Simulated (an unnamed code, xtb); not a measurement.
One start, two levels: F2H4O2Si2 (intended: SMILES O[Si](F)(F)O[SiH3]), positions of F3 and O5 exchanged.

```xyz
10

O     -0.7600     1.8446    -1.7130
Si     0.0429     0.8055    -0.6081
F     -1.0609    -0.4079    -0.0802
F      1.3635     0.0966    -1.3857
O      0.5821     1.7176     0.7066
Si    -0.2000    -1.4137     1.0207
H     -0.0748     2.5106    -1.9731
H      0.9447    -2.0497     0.3490
H     -1.0988    -2.4717     1.5046
H      0.2613    -0.6319     2.1791
```
Charge 0, spin multiplicity 1.

With GFN2-xTB as run in xtb 6.7.1 the first stationary point (not proven a minimum (small imaginary modes left: 12i cm⁻¹)) lies 60.2 kcal/mol below the start; it ends as a complex of FHO2Si + FH3Si (closest contact Si2···F3 2.8 Å), SMILES F[SiH3].O=[Si](O)F; point group C1.

Q: What does PBE0/def2-TZVP, restricted as run in the unnamed code give from the same start?

A: A different structure: the first stationary point (very flat minimum (lowest mode 10 cm⁻¹; its symmetry is not resolved)) lies 120.4 kcal/mol below the start; the intended bonds are there; point group C1.
Bond lengths (Å): O1–Si2 1.611, O1–H7 0.957, Si2–F3 1.573, Si2–F4 1.580, Si2–O5 1.601, O5–Si6 1.644, Si6–H8 1.483, Si6–H9 1.483, Si6–H10 1.482; angles (°): Si2–O1–H7 119.4, O1–Si2–F3 106.6, O1–Si2–F4 111.2, O1–Si2–O5 112.5, F3–Si2–F4 106.8, F3–Si2–O5 110.9, F4–Si2–O5 108.6, Si2–O5–Si6 151.1, O5–Si6–H8 109.7, O5–Si6–H9 109.6, O5–Si6–H10 107.5, H8–Si6–H9 109.9, H8–Si6–H10 110.0, H9–Si6–H10 110.1. GFN2-xTB: Distances between the pieces and their soft modes are only loosely converged.
PBE0: Another start of this set ends 0.35 kcal/mol lower at this level (same bonds; that end against this one: another conformation, H–O–Si–O torsions 180° against 49°; Cs). Bonds are judged by distance (1.2 times the sum of covalent radii, 1.32 for bridging hydrogen, 1.5 where pieces are held stiffly; atoms across a flat four-ring of two O, N, S or halogen bridges, and doubly bridged s-block atoms, are not joined).
